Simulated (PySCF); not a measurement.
Zero-point energy (kcal/mol) of eight silicon and germanium compounds: PBE-D3(BJ) beside B3LYP-D3(BJ), computed with PySCF for isolated molecules in the bases named; differences from unrounded values. The eight are the first of their class met in an unordered collection, after screening for sound electronic states; none was chosen by its value. Each level has its own optimised geometry.

| molecule | basis | B3LYP-D3(BJ) |
|---|---|---|
| C3H9NSi2, SMILES C#C[Si@@H](C)N[SiH3] | def2-SVP | 66.76 |
| C2H9FOSi2, SMILES [Si@H](CO)(C[SiH3])F | def2-SVP | 66.51 |
| C₂H₁₀OSi₃, SMILES [SiH2]([SiH2][SiH3])CC=O | def2-SVP | 66.12 |
| Ge(H)2(F)(Et) (C2H7FGe), SMILES [GeH2]([CH2]C)[F] | def2-SVP | 52.08 |
| C₂H₉ClOSi₂, SMILES C[Si@@H](Cl)[C@@H](O)[SiH3] | def2-SVP | 65.13 |
| C4H11NSi, SMILES C(/C)(CN)=C\[SiH3] | def2-SVP | 88.68 |
| C₂H₅ClO₂Si, SMILES C=C(Cl)[SiH](O)O | def2-SVP | 44.28 |
| Si(Cl)(OH)2(OMe) (CH5ClO3Si), SMILES Cl[Si](O)(O)OC | def2-SVP | 45.74 |

Q: Estimate the PBE-D3(BJ) values and say how PBE-D3(BJ) differs from B3LYP-D3(BJ) over the set. (Estimate from the structure and the level; the computed values follow.)

A: 
| molecule | PBE-D3(BJ) | difference |
|---|---|---|
| C3H9NSi2, SMILES C#C[Si@@H](C)N[SiH3] | 64.82 | -1.93 |
| C2H9FOSi2, SMILES [Si@H](CO)(C[SiH3])F | 64.59 | -1.92 |
| C₂H₁₀OSi₃, SMILES [SiH2]([SiH2][SiH3])CC=O | 64.03 | -2.09 |
| Ge(H)2(F)(Et) (C2H7FGe), SMILES [GeH2]([CH2]C)[F] | 50.72 | -1.35 |
| C₂H₉ClOSi₂, SMILES C[Si@@H](Cl)[C@@H](O)[SiH3] | 63.18 | -1.95 |
| C4H11NSi, SMILES C(/C)(CN)=C\[SiH3] | 86.25 | -2.43 |
| C₂H₅ClO₂Si, SMILES C=C(Cl)[SiH](O)O | 43.05 | -1.23 |
| Si(Cl)(OH)2(OMe) (CH5ClO3Si), SMILES Cl[Si](O)(O)OC | 44.49 | -1.25 |
PBE-D3(BJ) lies below B3LYP-D3(BJ) in 8 and above it in 0 of the eight; the mean signed difference is -1.77 and the largest -2.43 kcal/mol.
